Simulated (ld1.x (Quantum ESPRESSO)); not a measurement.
## PBE PAW dataset for einsteinium, scalar-relativistic all-electron reference.

einsteinium (Es), PAW, made with ld1.x (Quantum ESPRESSO) 7.5 (PBE, scalar-relativistic). Core [Xe] 4f14 5d10, reference 5f11 6s2 6p6 6d0 7s2 7p0. Waves: 6s (bound): rcut 1.65, rcutus 1.85 bohr; 7s (bound): rcut 1.65, rcutus 1.85 bohr; 6p (bound): rcut 2.15, rcutus 2.65 bohr; 7p (bound, empty): rcut 2.15, rcutus 2.65 bohr; 6d (bound, empty): rcut 3.30, rcutus 3.85 bohr; 6d channel at 2.5 Ry: rcut 3.30, rcutus 3.85 bohr; 5f (bound): rcut 0.85, rcutus 1.00 bohr; 5f channel at 4.65 Ry: rcut 0.85, rcutus 1.00 bohr. Local part: all-electron potential smoothed inside 3.40 bohr (lloc = -1). Core correction: Bessel-smoothed model core inside 0.80 bohr. Augmentation charge: BESSEL, radius 0.90 bohr.

(1) Is a potential produced?

Results:

(1) No. ld1.x (Quantum ESPRESSO) 7.5 stopped with "new_paw_hamiltonian: negative rho": the spherical valence density built from the smooth waves and the augmentation charge turned negative at some radius.

Timing: the run behind this lasted 0.26 s of wall time on one thread (processor not recorded).
